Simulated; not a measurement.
Reaction (redistribution): `CN[SiH](O)Br` + `[F][In]([F])[Cl]` → `O[SiH](Cl)Br` + `C[NH][In]([F])[F]`

Isolated molecules relaxed with PBE0-D4/def2-TZVP; ΔE leaves out vibrations. CCSD(T)/CBS adds triple-zeta CCSD(T) − MP2 to the extrapolated MP2 energy (def2 sets, frozen cores). Elements past krypton have def2 core potentials. For Br, In outer-core shells are correlated without core-valence functions, which leaves a few kJ/mol of doubt a bond. Scalar relativity is left out up to krypton. One conformer a species, not always the lowest.

```
            species  MP2/CBS(def2) energy (Eh)
     `CN[SiH](O)Br`                -3033.99387
 `[F][In]([F])[Cl]`                 -849.24143
     `O[SiH](Cl)Br`                -3398.64561
`C[NH][In]([F])[F]`                 -484.56945
```

(1) Work out ΔE.

Largest T1 diagnostic among the species: 0.016.

Results:

(1) ΔE = (-3398.64561) + (-484.56945) − (-3033.99387) − (-849.24143) = 0.02024 Eh = +0.55 eV. CCSD(T)/CBS gives +0.60 eV.

In def2-TZVPP, CCSD(T) changes the Hartree–Fock value by −0.24 eV (the triples alone add −0.03 eV) and MP2 changes it by −0.28 eV. From PBE to PBE0 (25 % exact exchange), in def2-TZVPP and without D4, ΔE moves by +0.08 eV.

Wall-clock times of runs on species here (4 to 11 atoms): PBE0-D4/def2-TZVPP single point (4 runs), 1.9 to 6.5 s each; PBE0-D4/def2-TZVP vibrational analysis (3 runs), 45 s to 2.3 min each. They ran on 2 to 4 threads of AMD EPYC 7R13 or Arm Neoverse V2 (where recorded). Some hosts were shared, so the times are rough. The program was a development build.
